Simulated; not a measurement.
All-electron atom: neutral polonium in [Hg] 6p4 (the NIST ground configuration).

All-electron calculation, scalar-relativistic Kohn-Sham, PBE, spin-polarised, spherical densities, point nucleus; open shells are filled with parallel spins first (spin-orbit coupling, left out, can overturn this in heavy ions). Program: a radial shooting solver on a logarithmic mesh with Libxc functionals.

Energy parts (eV):
total: -603895.14
kinetic: 687807.50
electron-nucleus: -1511736.36
Hartree: 230994.98
exchange-correlation: -10961.26

Orbitals (lengths in bohr, moments of r in powers of bohr; <r^-3> diverges for s and p1/2; r(90%) holds 90 % of the orbital's charge):
| orbital | occ. | eigenvalue (eV) | r(90%) | <r^-3> | <r> | <r^4> |
|---|---|---|---|---|---|---|
| 1s up | 1 | -93290.49 | 0.0285 | - | 0.01553 | 3.128e-07 |
| 1s down | 1 | -93290.46 | 0.0285 | - | 0.01553 | 3.128e-07 |
| 2s up | 1 | -16836.88 | 0.102 | - | 0.06536 | 0.00004470 |
| 2s down | 1 | -16836.87 | 0.102 | - | 0.06536 | 0.00004470 |
| 2p up | 3 | -14357.09 | 0.0974 | 32590 | 0.05968 | 0.00003777 |
| 2p down | 3 | -14357.07 | 0.0974 | 32590 | 0.05968 | 0.00003777 |
| 3s up | 1 | -4086.253 | 0.247 | - | 0.1687 | 0.001597 |
| 3s down | 1 | -4086.236 | 0.247 | - | 0.1687 | 0.001597 |
| 3p up | 3 | -3380.536 | 0.256 | 7630 | 0.1711 | 0.001805 |
| 3p down | 3 | -3380.517 | 0.256 | 7630 | 0.1711 | 0.001805 |
| 3d up | 5 | -2684.043 | 0.240 | 911.2 | 0.1551 | 0.001386 |
| 3d down | 5 | -2684.026 | 0.240 | 911.2 | 0.1551 | 0.001386 |
| 4s up | 1 | -950.3028 | 0.530 | - | 0.3700 | 0.03428 |
| 4s down | 1 | -950.2745 | 0.530 | - | 0.3700 | 0.03428 |
| 4p up | 3 | -719.2091 | 0.572 | 1902 | 0.3954 | 0.04633 |
| 4p down | 3 | -719.1788 | 0.572 | 1902 | 0.3954 | 0.04632 |
| 4d up | 5 | -458.8473 | 0.616 | 202.3 | 0.4143 | 0.06128 |
| 4d down | 5 | -458.8130 | 0.616 | 202.3 | 0.4143 | 0.06127 |
| 4f up | 7 | -173.0509 | 0.677 | 42.11 | 0.4290 | 0.09148 |
| 4f down | 7 | -173.0119 | 0.677 | 42.12 | 0.4290 | 0.09144 |
| 5s up | 1 | -171.8544 | 1.15 | - | 0.8092 | 0.7671 |
| 5s down | 1 | -171.7716 | 1.15 | - | 0.8092 | 0.7667 |
| 5p up | 3 | -106.1327 | 1.32 | 374.9 | 0.9210 | 1.343 |
| 5p down | 3 | -106.0528 | 1.32 | 374.9 | 0.9206 | 1.337 |
| 5d up | 5 | -33.2372 | 1.76 | 27.36 | 1.178 | 4.258 |
| 5d down | 5 | -33.0296 | 1.75 | 27.58 | 1.172 | 4.123 |
| 6s up | 1 | -17.3272 | 3.00 | - | 2.062 | 35.28 |
| 6s down | 1 | -16.2848 | 2.98 | - | 2.047 | 34.67 |
| 6p up | 3 | -6.1070 | 4.20 | 32.49 | 2.800 | 136.6 |
| 6p down | 1 | -4.9189 | 4.34 | 32.12 | 2.856 | 157.6 |

The highest occupied level is 6p down at -4.919 eV. For comparison, the ionisation energy in NIST's Atomic Spectra Database is 8.418 eV (measured). In exact Kohn-Sham theory the highest level is minus the ionisation energy, but local and semilocal functionals leave it too shallow, through self-interaction and a potential that decays too fast; potentials with the right tail come closer. Summed over all electrons, <r^2> = 76.18 bohr^2, which gives a Langevin (diamagnetic) susceptibility term of -60.3 x 10^-6 cm^3/mol.

Time and hardware: the calculation behind this took 0.26 s on one thread (processor not recorded).
